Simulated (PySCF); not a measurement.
GaMe2(S2COMe), C4H9GaOS2.
Z-matrix (Å and degrees, PBE0-D3(BJ)/def2-SVP geometry), rows numbered from 1:
```
Ga
C   1  1.9640
H   2  1.0994  1  110.64
H   2  1.1013  1  110.63  3  -120.21
H   2  1.1011  1  110.60  3   120.28
C   1  1.9651  2  130.48  3   177.87
H   6  1.0995  1  110.54  2   178.00
H   6  1.1011  1  110.69  2    57.75
H   6  1.1012  1  110.71  2   -61.87
S   1  2.4145  2  110.52  3    35.39
C  10  1.7011  1   82.22  2  -105.96
O  11  1.3120 10  116.46  1  -178.67
C  12  1.4194 11  119.94 10   179.76
S  11  1.7038 10  121.23  1     1.23
H  13  1.0959 12  105.91 11  -179.69
H  13  1.1004 12  110.45 11   -60.05
H  13  1.1005 12  110.49 11    60.68
```

The closed-shell ground state was solved at several levels (PySCF, density fitting, gas phase). The calculation is non-relativistic and has no spin–orbit coupling, an omission that weighs most on gallium.

```tsv
level	basis functions	HOMO (eV)	LUMO (eV)	gap (eV)	dipole (D)
CAM-B3LYP/def2-SVPD	267	-8.39	-0.62	7.77	2.23
PBE/pcSseg-1 (pcSseg-2 on Ga)	241	-6.02	-2.36	3.66	2.19
PBE0/pcSseg-1 (pcSseg-2 on Ga)	241	-7.16	-1.60	5.56	2.26
```

(1) Estimate the row for B3LYP/pcSseg-1 (pcSseg-2 on Ga), a basis of 241 functions; the other rows only guide the guess.

(2) Over all these levels, which gives the widest orbital gap and which the narrowest?

(3) In the pcSseg-1 (pcSseg-2 on Ga) basis, how does the gap go with the fixed share of exact exchange?

(4) How far do the dipole and the HOMO energy spread over the levels?

Answers

(1) HOMO -6.89 eV, LUMO -1.75 eV, gap 5.14 eV, dipole 2.23 D.

(2) CAM-B3LYP/def2-SVPD (range-separated hybrid) has the widest, 7.77 eV, and PBE/pcSseg-1 (pcSseg-2 on Ga) (GGA) the narrowest, 3.66 eV. Functional and basis both differ between the two, so the spread mixes both effects.

(3) PBE (0 %) 3.66 eV; B3LYP (20 %) 5.14 eV; PBE0 (25 %) 5.56 eV. Each rise in the share widens the gap here.

(4) The dipole runs from 2.19 to 2.26 D (mean 2.23 D) and the HOMO from -8.39 to -6.02 eV.

One conformer stands for the species.

Wall-clock times with 17 atoms in the input: B3LYP/pcSseg-1 Ga:pcSseg-2 NMR shielding, 90 s; PBE/pcSseg-1 Ga:pcSseg-2 NMR shielding, 1.7 min; PBE0/pcSseg-1 Ga:pcSseg-2 NMR shielding, 2 min; TDDFT CAM-B3LYP/def2-SVPD, 3.9 min. They ran on one thread of Arm Neoverse N1. This isn't a like-for-like benchmark. The hosts were shared with other jobs, which can slow a run.
